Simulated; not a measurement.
Reactions of `C#CB[SiH2]C`.

Program: an electronic-structure code. Geometries: PBE0-D4/def2-TZVP. ΔE: electronic, gas phase. CCSD(T)/CBS adds triple-zeta CCSD(T) − MP2 to the extrapolated MP2 energy (def2 sets, frozen cores). This one scheme is used for every species. Functionals use def2-TZVPP. For Ge, Se outer-core shells are correlated without core-valence functions, which leaves a few kJ/mol of doubt a bond. Scalar relativity is left out up to krypton. One conformer a species, not always the lowest. Close contacts that the SMILES don't draw, and that count in the energies: Se···B 2.28 Å in `C#CB[SiH2][SeH]`.

| reaction | MP2/CBS(def2) (kJ/mol) | B2PLYP (kJ/mol) | CCSD/CBS(def2) (kJ/mol) |
| --- | --- | --- | --- |
| `C#CB[SiH2]C` + `BN[SiH3]` → `BN([SiH3])[SiH2]C` + `BC#C` | -72 | -60 | -64 |
| `C#CB[SiH2]C` + NH₃ → `C#CBN` + `C[SiH3]` | -160 | -162 | -156 |
| `C#CB[SiH2]C` + H₂ → `BC#C` + `C[SiH3]` | -33 | -42 | -39 |
| `C#CB[SiH2]C` → `BC#C` + `C[SiH]` | 233 | 213 | 215 |
| `C#CB[SiH2]C` + GeH₄ → `C[SiH2][GeH3]` + `BC#C` | -34 | -30 | -32 |
| `C#CB[SiH2]C` + H₂O → `C#CBO` + `C[SiH3]` | -156 | -163 | -154 |
| `C#CB[SiH2]C` + H₂Se → `C#CB[SiH2][SeH]` + CH₄ | -94 | -71 | -68 |
| `C#CB[SiH2]C` + `COC(=O)O` → `C#COC(=O)OC` + `B[SiH2]C` | 197 | 190 | 191 |
| `C#CB[SiH2]C` + `C[SeH]` → `C#C[Se]C` + `B[SiH2]C` | 90 | 96 | 94 |
| `C#CB[SiH2]C` + H₂O → `C[SiH2]BO` + `C#C` | -72 | -79 | -77 |

(1) Give the CCSD(T)/CBS values in the same order. (Estimate.)

Largest T1 diagnostic: 0.015, for `C#CBO`.

Results:

(1) Computed: -64, -154, -34, 220, -31, -153, -77, 193, 94, -75 kJ/mol.

Wall-clock times of runs on species here (2 to 15 atoms): PBE0-D4/def2-TZVPP single point (23 runs), 0.05 to 4.1 s each on 2 to 4 threads, plus one NVIDIA H100 GPU for one of the runs; PBE0-D4/def2-TZVP vibrational analysis (21 runs), 0.15 s to 3.3 min each on 2 to 4 threads, plus one NVIDIA H100 GPU for one of the runs. They ran on various AMD EPYC, Arm Neoverse and Intel Xeon processors (where recorded). Some hosts and some GPUs were shared, so the times are rough. The program was a development build.
